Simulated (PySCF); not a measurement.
These are PySCF with B3LYP-D3(BJ)/def2-TZVP // PBE-D3(BJ)/def2-SVP values and carry that method's errors. Gas-phase values, no solvent. One relaxed conformer stands for a flexible species; it need not be the lowest. B3LYP has the VWN-RPA correlation part, as in Gaussian. 

Reference species: [W(CH3)6] (neutral, multiplicity 1).

```json
{
  "coordination_number": "6",
  "mean_distance_from_the_central_atom_to_its_bonded_neighbours": "2.169 Å"
}
```

Changed species: [W(Cl)4(CH3)2] (2 of 6 Cl replaced by CH3; the reference has 6 of 6 Cl replaced by CH3).

Predict the effect on the coordination number and mean distance from the central atom to its bonded neighbours.

the coordination number hardly moves; the mean distance from the central atom to its bonded neighbours increases by 0.112 Å, to 2.281 Å.
